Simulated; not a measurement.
Species: the palladium ion Pd3+. Configuration: [Kr] 4d6 4f1 (not the ground configuration).

All-electron calculation, scalar-relativistic Kohn-Sham, revPBE, spin-polarised, spherical densities, finite nucleus; open shells are filled with parallel spins first (spin-orbit coupling, left out, can overturn this in heavy ions); Fermi nuclear charge, rms radius 4.5318 fm. Program: a radial shooting solver on a logarithmic mesh with Libxc functionals.

Energy parts (hartree):
total: -5042.55601
kinetic: 5230.50244
electron-nucleus: -12107.81939
Hartree: 1977.25929
exchange-correlation: -142.49835

Orbitals (lengths in bohr, moments of r in powers of bohr):
| orbital | occ. | eigenvalue (hartree) | <1/r> |
|---|---|---|---|
| 1s down | 1 | -889.9582 | 48.24 |
| 1s up | 1 | -889.9579 | 48.24 |
| 2s up | 1 | -131.5602 | 10.94 |
| 2s down | 1 | -131.5303 | 10.94 |
| 2p up | 3 | -118.1327 | 10.58 |
| 2p down | 3 | -118.1103 | 10.58 |
| 3s up | 1 | -25.24476 | 3.829 |
| 3s down | 1 | -25.23058 | 3.829 |
| 3p up | 3 | -20.83366 | 3.647 |
| 3p down | 3 | -20.81713 | 3.647 |
| 3d up | 5 | -13.83796 | 3.421 |
| 3d down | 5 | -13.81119 | 3.421 |
| 4s up | 1 | -4.98066 | 1.471 |
| 4s down | 1 | -4.85219 | 1.479 |
| 4p up | 3 | -3.69974 | 1.331 |
| 4p down | 3 | -3.56529 | 1.338 |
| 4d up | 5 | -1.83505 | 1.050 |
| 4d down | 1 | -1.69821 | 1.047 |
| 5s up | 0 | -1.28162 | 0.5710 |
| 5s down | 0 | -1.20273 | 0.5548 |
| 5p up | 0 | -0.98379 | 0.4868 |
| 5p down | 0 | -0.91814 | 0.4762 |
| 5d up | 0 | -0.60498 | 0.3516 |
| 4f up | 1 | -0.46254 | 0.3620 |
| 5f up | 0 | -0.27783 | 0.2236 |

The highest occupied level is 4f up at -12.586 eV. The configuration is held as typed, so some empty levels lie below it. The spin density at the nucleus is -4.056 e/bohr^3 (1s -0.062, 2s -1.707, 3s 0.660, 4s -2.947). The density falls to 0.001 e/bohr^3 at r = 4.15 bohr.

Run time: the run behind this needed 0.22 s (wall time) on one thread (processor not recorded).
